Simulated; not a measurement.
A nucleus of charge 89.2 with 88 electrons, configuration [Rn] 5f1 6d1. Method: scalar-relativistic Kohn-Sham, LDA (Slater exchange, Perdew-Wang correlation), spin-polarised, spherical densities, point nucleus; open shells are filled with parallel spins first (spin-orbit coupling, left out, can overturn this in heavy ions); computed with a radial shooting solver on a logarithmic mesh with Libxc functionals.

Radial electron density D(r) = 4 pi r^2 rho(r):

```
   r/bohr * D(r) (the largest magnitude, 173, reaches the edge; | marks zero)
0.0006606 |  *
 0.000769 |   *
0.0009025 |    *
 0.001059 |     *
 0.001233 |       *
 0.001447 |         *
 0.001698 |           *
 0.001977 |             *
  0.00232 |                *
 0.002722 |                   *
 0.003169 |                      *
 0.003719 |                          *
 0.004329 |                             *
  0.00508 |                                 *
 0.005962 |                                    *
 0.006941 |                                      *
 0.008145 |                                       *
 0.009558 |                                       *
  0.01113 |                                       *
  0.01306 |                                     *
  0.01532 |                                   *
  0.01784 |                                   *
  0.02093 |                                   *
  0.02457 |                                      *
   0.0286 |                                           *
  0.03356 |                                                 *
  0.03939 |                                                     *
  0.04585 |                                                      *
  0.05381 |                                                   *
  0.06314 |                                              *
  0.07351 |                                           *
  0.08626 |                                           *
   0.1004 |                                               *
   0.1178 |                                                   *
   0.1383 |                                                  *
    0.161 |                                          *
   0.1889 |                                  *
   0.2217 |                              *
   0.2581 |                                 *
   0.3029 |                                    *
   0.3555 |                                 *
   0.4138 |                         *
   0.4856 |                 *
   0.5699 |            *
   0.6634 |           *
   0.7785 |         *
   0.9136 |       *
    1.064 |     *
    1.248 |   *
    1.465 |  *
    1.705 | *
    2.001 | *
    2.329 |*
    2.734 |*
    3.208 *
    3.735 *
    4.383 *
    5.143 *
    5.987 *
    7.026 *
    8.245 *
    9.599 *
    11.26 *
```

D(r) has 4 maxima, at r = 0.00911, 0.0441, 0.124, 0.308 bohr, and minima at 0.0181, 0.0784, 0.220 bohr, inside which lie 1.85, 10.90, 30.17 electrons.

Run time: the run behind this took 0.39 s (wall time) on one thread (processor not recorded).
